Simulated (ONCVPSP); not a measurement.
## Logarithmic derivatives: protactinium (Pa), ONCV

* Element: Pa
* Generator: ONCVPSP 4.0.1
* Type: optimised norm-conserving Vanderbilt (ONCV)
* Functional: PBEsol
* Relativity: scalar-relativistic
* Frozen core: [Xe] 4f14 5d10
* Valence charge: 13
* Reference configuration: 5f2 6s2 6p6 6d1 (charge +2)
* Partial waves: 6s: rc 2.35 bohr, ncon 4, nbas 9, qcut 6.1 1/bohr, 2 projectors, debl 1.6 Ha; 6p: rc 2.05 bohr, ncon 5, nbas 9, qcut 4.6 1/bohr, 2 projectors, debl 3.2 Ha; 6d: rc 3.20 bohr, ncon 4, nbas 9, qcut 5 1/bohr, 2 projectors, debl 0.7 Ha; 5f: rc 1.80 bohr, ncon 4, nbas 8, qcut 11.2 1/bohr, 2 projectors, debl 3.1 Ha
* Local potential: polynomial inside 1.65 bohr (lpopt 5, dvloc0 6 Ha)
* Core correction: polynomial model core, fcfact 0.15

In the s channel the program set the typed energies aside and used -2.154, 0.050 Ha.

The phase is arctan(r·R′/R) of the radial function R(r), unwrapped; energies in Ha, scanned from -4 to 5 Ha. A pole is an energy at which the radial function vanishes at the test radius. The pseudo phase is shifted by a multiple of π to meet the all-electron one at the reference energy, and phase errors are pseudo minus all-electron; the curves can meet again beyond the range given. Levels narrower than the energy grid can be missing from the lists of poles. Where the grid stepped over a known ghost or core level, its pole and its step of π were put in at the level’s energy.

**Question.** For each channel, where are the poles, and over which energies does the pseudopotential scatter like the atom?

**Answer.**

```
channel  radius (bohr)  reference energy (Ha)  poles, all-electron  poles, pseudo  unbroken range about the reference energy with phases within 0.05 rad  phase error 1 Ha above the reference energy (rad)
      s           2.39                  -2.15          -1.91, 3.05    -1.91, 3.00                                                              below 4.6                                             +0.000
      p           2.08                  -1.29                -0.05          -0.05                                                        the whole range                                             -0.000
      d           3.26                  -0.51   -3.89, -0.16, 2.37    -0.16, 2.31                                                            -3.9 to 3.1                                             -0.000
      f           1.82                  -0.55                 0.18           0.18                                                        the whole range                                             +0.000
```

Phases in the s channel:

```
E (Ha)  all-electron  pseudo
 -3.98         1.324   1.324
 -3.50         1.273   1.273
 -3.02         1.158   1.158
 -2.54         0.488   0.488
 -2.06        -1.459  -1.459
 -1.58        -1.700  -1.700
 -1.10        -1.834  -1.834
 -0.62        -2.021  -2.021
 -0.14        -2.513  -2.513
  0.34        -3.732  -3.732
  0.82        -4.309  -4.309
  1.30        -4.498  -4.499
  1.78        -4.590  -4.591
  2.26        -4.647  -4.649
  2.74        -4.689  -4.692
  3.22        -4.725  -4.730
  3.70        -4.759  -4.769
  4.18        -4.797  -4.819
  4.66        -4.847  -4.910
```

Cost: the ONCVPSP run behind this needed 8.8 s on one thread (processor not recorded).
